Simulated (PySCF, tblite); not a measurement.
Isomers of C4H13FOSi3. All values are computed: GFN2-xTB (tblite) harmonic vibrations without scaling, gas phase. The method is semi-empirical: single wavenumbers can be off by several per cent or more. Modes of hydrogen on silicon can be 10 to 20 % off. One conformer each.

Electronic energies: PBE0/pcSseg-1 single points on the GFN2-xTB geometries (PySCF, gas phase).

| SMILES | electronic energy, lowest = 0 (kJ/mol) |
| --- | --- |
| C=C(F)[SiH2]O[SiH2][SiH](C)C | 0.0 |
| CO[SiH2]/C(=C\F)[SiH2][SiH2]C | 134.3 |
| CC[SiH2]O/C([SiH3])=C/[SiH2]F | 5.1 |
| C[SiH2]CO/C([SiH3])=C\[SiH2]F | 112.1 |

How do GFN2-xTB zero-point energies change the relative energies?

```
                       SMILES  ZPE (kJ/mol)  of it from modes above 1550 cm⁻¹  electronic (kJ/mol)  with ZPE, lowest = 0 (kJ/mol)  lowest mode (cm⁻¹)  rings
 C=C(F)[SiH2]O[SiH2][SiH](C)C         399.6                             221.9                  0.0                            0.0                  7i      0
CC[SiH2]O/C([SiH3])=C/[SiH2]F         395.2                             212.2                  5.1                            0.7                  37      0
C[SiH2]CO/C([SiH3])=C\[SiH2]F         390.3                             211.8                112.1                          102.8                  24      0
CO[SiH2]/C(=C\F)[SiH2][SiH2]C         397.4                             215.2                134.3                          132.1                  29      0
```

The zero-point energies span 9.3 kJ/mol, from `C[SiH2]CO/C([SiH3])=C\[SiH2]F` to `C=C(F)[SiH2]O[SiH2][SiH](C)C`. Slightly imaginary modes are left out of the zero-point energy: `C=C(F)[SiH2]O[SiH2][SiH](C)C` 7.2i cm⁻¹. The order is unchanged.

And how do the electronic energies of GFN2-xTB itself compare?

`C=C(F)[SiH2]O[SiH2][SiH](C)C` 103.4; `CC[SiH2]O/C([SiH3])=C/[SiH2]F` 0.0; `C[SiH2]CO/C([SiH3])=C\[SiH2]F` 177.2; `CO[SiH2]/C(=C\F)[SiH2][SiH2]C` 257.4 kJ/mol, lowest = 0. Against the energies above, taken from the same isomer `C=C(F)[SiH2]O[SiH2][SiH](C)C`, the largest difference is 108.5 kJ/mol.

Wall time of the runs with 22 atoms in the input: PBE0/pcSseg-1 NMR shielding in PySCF (4 runs), 51 s to 1.7 min each. They ran on one thread of Arm Neoverse V1 or Intel Xeon at 2.7 GHz. Each time covers all that its run computed. The hosts were shared with other jobs, which can slow a run.
